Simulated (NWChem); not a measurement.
```tsv
	SMILES	formula	geometry optimised at
A	[F][Sn]([F])([F])[I]	SnIF3	PBE0/def2-SVP
B	[CdH2]	CdH2	PBE0/def2-SVP
C	[MgH2]	MgH2	PBE0/def2-SVP
D	[TeH2]	H2Te	PBE0/def2-SVP
```

Q: Rank by vertical ionisation energy (ΔSCF), lowest first, as NWChem gives it at B3LYP/def2-SVP; def2 core potentials past Kr.

A: D (9.01 eV), C (9.66 eV), B (10.29 eV), A (11.34 eV)
